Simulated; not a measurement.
Consider the ligand exchange at the Se–C bond: `[SeH]C1=NC1` + PH₃ → `P[SeH]` + `C1=NC1`.

Calculated with an electronic-structure code (gas phase, PBE0-D4/def2-TZVP geometries, no zero-point term in ΔE). CCSD(T)/CBS is the MP2 limit (def2-TZVPP, def2-QZVPP) plus CCSD(T) − MP2 in def2-TZVPP, frozen cores. This one scheme is used for every species. Functionals use def2-TZVPP. B3LYP here is the variant with VWN-RPA as its local correlation; programs differ in this. For Se outer-core shells are correlated without core-valence functions, which leaves a few kJ/mol of doubt a bond. Scalar relativity is left out up to krypton. One conformer a species, not always the lowest.

| species | B3LYP energy (Eh) |
| --- | --- |
| `[SeH]C1=NC1` | -2534.32816 |
| PH₃ | -343.17745 |
| `P[SeH]` | -2744.78377 |
| `C1=NC1` | -132.73420 |

Problem. Work out ΔE.

Solution. ΔE = (-2744.78377) + (-132.73420) − (-2534.32816) − (-343.17745) = -0.01236 Eh = -32.5 kJ/mol. CCSD(T)/CBS gives -36.8 kJ/mol.

Largest T1 diagnostic among the species: 0.013.

From BLYP to BHLYP (50 % exact exchange), in def2-TZVPP and without D4, ΔE moves by −8.6 kJ/mol. Leaving LDA and LC-ωPBE aside and taking each functional with its dispersion term where it has one, the values, not all of them listed here, spread over 10.3 kJ/mol, from BHLYP-D4 to BLYP-D4. LDA lies +5.4 kJ/mol from PBE without D4. In def2-TZVPP, CCSD(T) changes the Hartree–Fock value by +14.2 kJ/mol (the triples alone add +2.8 kJ/mol) and MP2 changes it by +17.0 kJ/mol.

Wall-clock times of runs on species here (4 to 7 atoms): BLYP-D4/def2-TZVPP single point (4 runs), 0.6 to 2 s each; LC-wPBE/def2-TZVPP single point (3 runs), 1.1 to 2.7 s each; CCSD(T)/def2-TZVPP single point (4 runs), 1 to 83 s each; PBE0-D4/def2-TZVP vibrational analysis (4 runs), 8.5 s to 1.9 min each. They ran on 2 threads of Arm Neoverse V1 or Intel Xeon Platinum 8259CL (where recorded). Some hosts were shared, so the times are rough. The program was a development build.
